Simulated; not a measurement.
Frontier orbitals of C$_{2}$H$_{4}$BrNO (`COC(=N)Br`).

```xyz
9

C     0.536    0.545    0.913
O    -0.524   -0.361    0.647
C    -0.723   -0.669   -0.637
N    -0.138   -0.301   -1.678
Br   -2.174   -1.881   -0.749
H     0.548    0.676    1.992
H     0.357    1.509    0.428
H     1.494    0.134    0.582
H     0.623    0.348   -1.499
```

Charge 0, multiplicity 1. Correlated methods include outer-core shells of Br, which these sets cover unevenly. Scalar relativity is left out up to krypton. The structure was optimised at the PBE0-D4/def2-TZVP level. It is one conformer, not always the lowest. Basis def2-TZVPP, the Gaussian-basis code of the program.

Orbital energies of one run (eV). Highest occupied ones, from the top: -8.10, -8.11, -8.87, -8.89, -10.75, -11.49, -11.80, -14.14, -14.23, -15.73, -16.61, -20.73, -22.54, -25.84. Empty: 0.08, 0.24, 1.00, 1.94, 2.71, 2.88.

(1) Which functional gave them?
A. CAM-B3LYP
B. PBE0
C. revPBE
D. BLYP

Answers

(1) B. HOMO energies: PBE0 -8.10, BLYP -6.51, revPBE -6.60, CAM-B3LYP -9.44 eV.

Wall times of runs on this molecule (9 atoms): PBE0-D4/def2-TZVPP single point, 1.9 s; PBE0-D4/def2-TZVP relaxation, 14 s; PBE0-D4/def2-TZVP vibrational analysis, 96 s. They ran on 4 threads of Intel Xeon Platinum 8488C. The hosts were shared, and the program was a development build.
